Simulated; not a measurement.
Job for the program: R-CCSD(T)/cc-pVDZ on FGaH4O (SMILES O.[F][GaH2]), a point of a bond scan (R = 1.816 Å). The run froze 16 orbitals, filled d shells among them.

Input:
```yaml
crystal:
  periodic: [false, false, false]
  atoms:
    - {symbol: Ga, position_ang: [0.35456496, -0.41925866, -0.04569609]}
    - {symbol: H, position_ang: [0.62777610, -1.19264869, 1.27827245]}
    - {symbol: H, position_ang: [1.26663665, -0.18702205, -1.29555498]}
    - {symbol: F, position_ang: [-1.41404782, -0.28321277, -0.43270988]}
    - {symbol: O, position_ang: [0.03842161, 1.62799176, 0.61154418]}
    - {symbol: H, position_ang: [-0.90847460, 1.59971507, 0.38587673]}
    - {symbol: H, position_ang: [0.44160570, 2.30195500, 0.05002015]}
basis:
  gaussian:
    orbitals: cc-pVDZ
    pivot_positions_ang: [[0.35456496, -0.41925866, -0.04569609], [0.62777610, -1.19264869, 1.27827245], [1.26663665, -0.18702205, -1.29555498], [-1.41404782, -0.28321277, -0.43270988], [0.03842161, 1.62799176, 0.61154418], [-0.90847460, 1.59971507, 0.38587673], [0.44160570, 2.30195500, 0.05002015]]
magnetization: {spin_polarized: false}
correlation: {method: ccsd_t, electrons: outside_noble_gas}
scf: {lower_state_search: off}
output: {orbitals: {seedname: ./end}}
```

**Question.** Give the final energy of this run.

**Answer.** -2100.4050 hartree (reference determinant -2099.9049, T1 diagnostic 0.012).
